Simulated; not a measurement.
Reactions of H8Si2Sn (`[SiH3][SnH2][SiH3]`).

Isolated molecules relaxed with PBE0-D4/def2-TZVP; ΔE leaves out vibrations. CCSD(T)/CBS adds triple-zeta CCSD(T) − MP2 to the extrapolated MP2 energy (def2 sets, frozen cores). This one scheme is used for every species. DFT in def2-TZVPP. def2 core potentials past Kr. For Sn outer-core shells are correlated without core-valence functions, which leaves a few kJ/mol of doubt a bond. One conformer a species, not always the lowest.

| reaction | B2PLYP (kJ/mol) |
| --- | --- |
| `[SiH3][SnH2][SiH3]` + `N#CO` → `N#CO[SiH3]` + `[SiH3][SnH3]` | -66 |
| `[SiH3][SnH2][SiH3]` + `OC(O)O` → `OC(O)(O)[SiH3]` + `[SiH3][SnH3]` | 64 |
| `[SiH3][SnH2][SiH3]` + `[SiH3]N[SiH2]Cl` → `[SiH3][NH][SnH2][SiH3]` + `[SiH3][SiH2]Cl` | 104 |
| `[SiH3][SnH2][SiH3]` + `C=C([SiH3])CF` → `F[CH2][SnH2][SiH3]` + `C=C([SiH3])[SiH3]` | 42 |
| `[SiH3][SnH2][SiH3]` + `CC[O][AlH2]` → `[AlH2][O]C[SiH3]` + `[CH3][SnH2][SiH3]` | 37 |
| `[SiH3][SnH2][SiH3]` + `N[SiH2][SiH2]Cl` → `[SiH3]N[SiH2][SiH2]Cl` + `[SiH3][SnH3]` | -20 |

Task: Give the CCSD(T)/CBS values in the same order. (Estimate.)

Result: the program gave: -57, 67, 99, 41, 37, -19 kJ/mol.

Largest T1 diagnostic: 0.014, for `N#CO`.

Wall-clock times of runs on species here (4 to 13 atoms): PBE0-D4/def2-TZVPP single point (17 runs), 1.4 to 10 s each; PBE0-D4/def2-TZVP vibrational analysis (12 runs), 22 s to 4 min each. They ran on 2 to 4 threads of various AMD EPYC, Arm Neoverse and Intel Xeon processors (where recorded). Some hosts were shared with other jobs. The program was a development build.
